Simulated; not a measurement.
Consider the ligand exchange at the Si–O bond: `C[SiH2]OC(=N)F` + `CN[SiH3]` → `C[SiH2]N(C)[SiH3]` + `N=C(O)F`.

Program: an electronic-structure code. Geometries: PBE0-D4/def2-TZVP. ΔE: electronic, gas phase. CCSD(T)/CBS is the MP2 limit (def2-TZVPP, def2-QZVPP) plus CCSD(T) − MP2 in def2-TZVPP, frozen cores. DFT in def2-TZVPP. One conformer a species, not always the lowest.

| level | ΔE (kJ/mol) |
| --- | --- |
| BLYP-D4 | 17.7 |
| BLYP | 28.1 |
| HF/def2-TZVPP | 31.6 |
| MP2/def2-TZVPP | 14.0 |

(1) What does CCSD(T)/CBS give? (An estimate is asked.)

(2) What do rigid-rotor, harmonic-oscillator terms from PBE0-D4/def2-TZVP frequencies (298.15 K, 1 bar) make of the CCSD(T)/CBS value? (Best estimate.)

Largest T1 diagnostic among the species: 0.013.

## Answers

(1) The calculation gave: +17.7 kJ/mol. The listed levels differ from it by 0.0, 10.4, 13.9, -3.7 kJ/mol.

(2) Computed: ΔZPE = +1.3 kJ/mol, ΔH = +18.4 kJ/mol, ΔS = -3 J/(mol·K), ΔG = +19.2 kJ/mol. Modes under 50 cm⁻¹ make the entropy rough.

Leaving LDA and LC-ωPBE aside and taking each functional with its dispersion term where it has one, the values, not all of them listed here, spread over 12.8 kJ/mol, from revPBE-D4 to B2PLYP. LDA lies −4.9 kJ/mol from PBE without D4. The D4 term adds −8.4 kJ/mol with B3LYP and −4.8 kJ/mol with PBE0; it sums over pairs of atoms, weighted by their polarisabilities, and B3LYP, whose exchange is more repulsive, gets the larger term.

CCSD(T)/CBS has its own doubt, a few kJ/mol and more with outer-core shells, so smaller differences from it don't rank the levels.

B3LYP here is the variant with VWN-RPA as its local correlation; programs differ in this.

Wall-clock times of runs on species here (6 to 16 atoms): BLYP-D4/def2-TZVPP single point (4 runs), 1 to 3 s each on 2 to 4 threads, plus one NVIDIA H100 GPU for one of the runs; PBE0-D4/def2-TZVP vibrational analysis (4 runs), 36 s to 3.5 min each on 2 to 4 threads, plus one NVIDIA H100 GPU for one of the runs. They ran on various AMD EPYC and Arm Neoverse processors (where recorded). Some hosts and some GPUs were shared, and the program was a development build.
